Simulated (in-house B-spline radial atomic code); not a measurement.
Orbital energies and mean radii along the 28-electron series, configuration [Ar] 3d10. The effective charge is n√(-2ε), a non-relativistic measure. Computed with a radial B-spline atomic code at the basis-set limit: Dirac-Hartree-Fock, average of the configuration, finite nuclei.

For ions that NIST doesn't list, the configuration is carried over from the isoelectronic series.

| ion | Z | energy of 2p3/2 (Eh) | mean radius of 2p3/2 (bohr) | energy of 3p1/2 (Eh) | mean radius of 3p1/2 (bohr) | effective charge of 2p3/2 |
| --- | --- | --- | --- | --- | --- | --- |
| Db77+ | 105 | -1069.53 | 0.047915 | -490.25 | 0.1089 | 92.5 |
| Sg78+ | 106 | -1093.5 | 0.047389 | -504.38 | 0.1071 | 93.531 |
| Bh79+ | 107 | ? | ? | ? | ? | ? |
| Hs80+ | 108 | -1142.29 | 0.046366 | -533.65 | 0.10358 | 95.595 |
| Mt81+ | 109 | ? | ? | ? | ? | ? |
| Ds82+ | 110 | -1192.23 | 0.04538 | -564.37 | 0.10015 | 97.662 |
| Rg83+ | 111 | -1217.62 | 0.0449 | -580.31 | 0.098466 | 98.696 |
| Cn84+ | 112 | -1243.31 | 0.044429 | -596.65 | 0.096802 | 99.732 |
| Fl86+ | 114 | -1295.53 | 0.043511 | -630.62 | 0.093528 | 101.8 |
| Mc87+ | 115 | -1322.07 | 0.043064 | -648.28 | 0.091916 | 102.84 |
| Lv88+ | 116 | ? | ? | ? | ? | ? |
| Ts89+ | 117 | -1376.02 | 0.042194 | -685.07 | 0.088738 | 104.92 |
| Og90+ | 118 | -1403.43 | 0.041769 | -704.25 | 0.087169 | 105.96 |

(1) Fill in the row of Bh79+.

(2) Fill in the row of Mt81+.

(3) Fill in the row of Lv88+.

(4) How does the screening of 2p3/2 change?

Results:

(1) energy of 2p3/2 (Eh): -1117.76; mean radius of 2p3/2 (bohr): 0.046872; energy of 3p1/2 (Eh): -518.84; mean radius of 3p1/2 (bohr): 0.10533; effective charge of 2p3/2: 94.562.

(2) energy of 2p3/2 (Eh): -1167.12; mean radius of 2p3/2 (bohr): 0.045868; energy of 3p1/2 (Eh): -548.82; mean radius of 3p1/2 (bohr): 0.10185; effective charge of 2p3/2: 96.628.

(3) energy of 2p3/2 (Eh): -1348.9; mean radius of 2p3/2 (bohr): 0.042625; energy of 3p1/2 (Eh): -666.43; mean radius of 3p1/2 (bohr): 0.09032; effective charge of 2p3/2: 103.88.

(4) Z less the effective charge goes from 12.50 at Z = 105 to 12.04 at Z = 118.

Timing: 13 timed runs behind this needed 0.23 to 0.79 s of wall time each (median 0.51 s), on one thread (processor not recorded).
